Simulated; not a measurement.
Gas-phase electronic energies from the program, PBE0-D4/def2-TZVP geometries. CBS: MP2 limit from def2 TZ/QZ plus the TZ coupled-cluster correction, frozen cores. DFT in def2-TZVPP. For Ga outer-core shells are correlated without core-valence functions, which leaves a few kJ/mol of doubt a bond. Scalar relativity is left out up to krypton. One conformer a species, not always the lowest.

`[SiH3]C[SiH2]C=S` + `[F][GaH2]` → `F[SiH2]C=S` + `[SiH3][CH2][GaH2]`  (redistribution)

`[SiH3]C[SiH2]C=S`:

Z-matrix (Å, degrees):
```
Si
C 1 1.874
H 1 1.488 2 109.3
H 1 1.487 2 111.0 3 119.8
H 1 1.486 2 111.0 3 -119.2
Si 2 1.859 1 113.8 3 73.3
H 2 1.095 1 109.1 3 -166.5
H 2 1.094 1 108.8 3 -49.0
C 6 1.885 2 110.5 1 79.4
H 6 1.491 2 112.8 1 -161.5
H 6 1.491 2 112.1 1 -40.2
S 9 1.612 6 124.2 2 7.4
H 9 1.095 6 117.6 2 -173.3
```

`[F][GaH2]`:

Z-matrix (Å, degrees):
```
Ga
F 1 1.759
H 1 1.555 2 113.8
H 1 1.555 2 113.8 3 -180.0
```

`F[SiH2]C=S`:

Cartesian coordinates in Å:
```
F -0.457 1.415 1.409
Si -0.604 0.467 0.127
C 0.915 -0.608 -0.070
S 0.905 -1.614 -1.329
H -1.784 -0.404 0.325
H -0.746 1.322 -1.071
H 1.771 -0.578 0.609
```

`[SiH3][CH2][GaH2]`:

```xyz
10

Si   -0.318    1.290    0.556
C     0.618    0.073   -0.507
Ga   -0.059   -1.766   -0.343
H     0.205    2.677    0.419
H    -0.227    0.904    1.992
H    -1.760    1.304    0.184
H     1.671    0.101   -0.210
H     0.539    0.398   -1.549
H    -1.200   -2.264   -1.302
H     0.532   -2.717    0.759
```

| level | ΔE (kJ/mol) |
| --- | --- |
| revPBE-D4 | -10.6 |
| B97M-V | -17.4 |
| PBE-QIDH | -24.1 |
| revPBE | -21.0 |
| BLYP | -24.5 |
| RPA@PBE/def2-TZVPP | -27.4 |
| HF/def2-SVP | -11.7 |
| MP2/CBS(def2) | -30.2 |

(1) What does CCSD(T)/CBS give? (Best estimate.)

Largest T1 diagnostic among the species: 0.015.

## Answers

(1) The calculation gave: -30.0 kJ/mol. The listed levels differ from it by 19.4, 12.6, 5.9, 9.0, 5.5, 2.6, 18.3, -0.2 kJ/mol.

From BLYP to BHLYP (50 % exact exchange), in def2-TZVPP and without D4, ΔE moves by −4.7 kJ/mol. The D4 term adds +7.7 kJ/mol with B3LYP and +4.7 kJ/mol with PBE0; it sums over pairs of atoms, weighted by their polarisabilities, and B3LYP, whose exchange is more repulsive, gets the larger term. Leaving LDA and LC-ωPBE aside and taking each functional with its dispersion term where it has one, the values, not all of them listed here, spread over 15.0 kJ/mol, from B2PLYP to revPBE-D4.

B3LYP here is the variant with VWN-RPA as its local correlation; programs differ in this.

CCSD(T)/CBS has its own doubt, a few kJ/mol and more with outer-core shells, so smaller differences from it don't rank the levels.

Wall times of runs on species here (4 to 13 atoms): revPBE-D4/def2-TZVPP single point (4 runs), 1 to 3.3 s each; LC-wPBE/def2-TZVPP single point (4 runs), 1.9 to 4.1 s each; PBE0-D4/def2-TZVPP single point (4 runs), 2.5 to 5.5 s each; B97M-V/def2-TZVPP single point (4 runs), 4.1 to 16 s each; PBE0-D4/def2-TZVP relaxation (4 runs), 9.5 to 70 s each; PBE0-D4/def2-TZVP vibrational analysis (4 runs), 27 s to 4.1 min each. They ran on 2 to 4 threads of Arm Neoverse V1 (where recorded). Some hosts were shared with other jobs. The program was a development build.
